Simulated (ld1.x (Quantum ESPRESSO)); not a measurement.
## Logarithmic derivatives: Pm (Z = 61), PAW

ld1.x (Quantum ESPRESSO) 7.5 input, shortened:

```
&input
   title='Pm', zed=61., rel=1, dft='PBE', iswitch=3,
   config='[Xe] 4f4 5d1 6s1.75 6p0.25'
 /
 &inputp
   pseudotype=3, lpaw=.true., tm=.true., lloc=-2, rcloc=2.15,
   nlcc=.false.,
   which_augfun='BG', rmatch_augfun=1.40
 /
6
5S  1  0   2.00   0.00  1.85  2.45  0.0
6S  2  0   1.75   0.00  1.85  2.45  0.0
5P  2  1   6.00   0.00  2.25  3.10  0.0
6P  3  1   0.25   0.00  2.25  3.10  0.0
5D  3  2   1.00   0.00  1.90  2.35  0.0
5D  3  2   0.00   0.30  1.90  2.35  0.0
 &test
   configts(1)='5s2 5p6 5d1 6s1.75 6p0.25'
 /
```

The phase is arctan(r·u′/u) with u = r·R(r), unwrapped; energies in Ry, scanned from -5 to 5 Ry. A pole is an energy at which the radial function vanishes at the test radius. The pseudo phase is shifted by a multiple of π to meet the all-electron one at the reference energy, and phase errors are pseudo minus all-electron; the curves can meet again beyond the range given. Levels narrower than the energy grid can be missing from the lists of poles.

| channel | radius (bohr) | reference energy (Ry) | poles, all-electron | poles, pseudo | unbroken range about the reference energy with phases within 0.05 rad | phase error 1 Ry above the reference energy (rad) |
| --- | --- | --- | --- | --- | --- | --- |
| s | 3.35 | -0.30 | -3.33, 1.49 | -3.33, 1.34, 4.14 | below 1.8 | -0.009 |
| p | 3.35 | -0.11 | -1.81, 2.51 | -1.81, -0.48, 1.81 | -0.4 to 0.1 | -0.249 |
| d | 3.35 | -0.23 | 0.23, 4.37 | 0.23, 4.38 | the whole range | +0.000 |

The ghost test of this file was not conclusive. Its overlap operator is not positive definite in a basis up to 400 Ry (lowest eigenvalue s -0.20, p -2.13), so the file is unfit for use: the generalised eigenproblem breaks down once the basis is large enough, and its test numbers describe a broken file.

Phases in the d channel:

```json
{"E (Ry)": "-5.00", "all-electron": "1.435", "pseudo": "1.435"}
{"E (Ry)": "-4.48", "all-electron": "1.427", "pseudo": "1.427"}
{"E (Ry)": "-3.96", "all-electron": "1.417", "pseudo": "1.417"}
{"E (Ry)": "-3.44", "all-electron": "1.405", "pseudo": "1.405"}
{"E (Ry)": "-2.92", "all-electron": "1.389", "pseudo": "1.389"}
{"E (Ry)": "-2.40", "all-electron": "1.367", "pseudo": "1.367"}
{"E (Ry)": "-1.88", "all-electron": "1.335", "pseudo": "1.335"}
{"E (Ry)": "-1.36", "all-electron": "1.279", "pseudo": "1.279"}
{"E (Ry)": "-0.84", "all-electron": "1.134", "pseudo": "1.134"}
{"E (Ry)": "-0.32", "all-electron": "-0.240", "pseudo": "-0.240"}
{"E (Ry)": "0.20", "all-electron": "-1.554", "pseudo": "-1.554"}
{"E (Ry)": "0.72", "all-electron": "-1.740", "pseudo": "-1.740"}
{"E (Ry)": "1.24", "all-electron": "-1.919", "pseudo": "-1.918"}
{"E (Ry)": "1.76", "all-electron": "-2.446", "pseudo": "-2.434"}
{"E (Ry)": "2.28", "all-electron": "-4.000", "pseudo": "-3.985"}
{"E (Ry)": "2.80", "all-electron": "-4.457", "pseudo": "-4.452"}
{"E (Ry)": "3.32", "all-electron": "-4.594", "pseudo": "-4.591"}
{"E (Ry)": "3.84", "all-electron": "-4.664", "pseudo": "-4.662"}
{"E (Ry)": "4.36", "all-electron": "-4.712", "pseudo": "-4.710"}
{"E (Ry)": "4.88", "all-electron": "-4.752", "pseudo": "-4.751"}
```

Timing: the run behind this took 2.5 s (wall time) on one thread (processor not recorded).
